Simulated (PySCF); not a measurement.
## Relaxation of singlet ISCl₃

Computed with PySCF, PBE0, basis I def2-SVP with ECP28, S def2-SVP, Cl def2-SVP (scalar-relativistic core potentials, no spin–orbit coupling, density fitting). A (50,194) grid was used.

A start displaced from a saddle point along its imaginary mode, with no symmetry imposed:

Coordinates in bohr (charge 0 multiplicity 1):
```
I     0.0906    0.2016    0.0555
S     0.0999   -3.1926   -2.3546
Cl    3.8584   -0.8442    2.7918
Cl   -3.8829   -0.4461    2.5311
Cl   -0.3957    3.4776   -3.3715
```

Optimiser trace:
| step | E − E(last) (kJ/mol) | largest gradient (Eh/bohr) |
| --- | --- | --- |
| 0 | 21.15 | 0.00277 |
| 1 | 20.86 | 0.00113 |
| 2 | 20.64 | 0.00081 |
| 3 | 19.08 | 0.00460 |
| 4 | 13.01 | 0.00803 |
| 5 | 5.08 | 0.00952 |
| 6 | 2.83 | 0.00641 |
| 7 | 1.49 | 0.00352 |
| 8 | 0.67 | 0.00222 |
| 9 | 0.05 | 0.00105 |
| 10 | 0.01 | 0.00065 |
| 11 | 0.00 | 0.00011 |
| 12 | 0.00 | 0.00004 |

It ends at Cs with I–Cl 2.431 Å, I–Cl 2.479 Å (×2), I–S 2.215 Å; Cl–I–Cl 88.2° (×2), Cl–I–Cl 167.2°, Cl–I–S 96.4° (×2), Cl–I–S 111.1° (after a last refinement on a finer grid). The frequency run here used a shortcut that can spoil soft modes, so no verdict on minimum or saddle point is given.

The relaxation took about 110 core-seconds on a shared host.
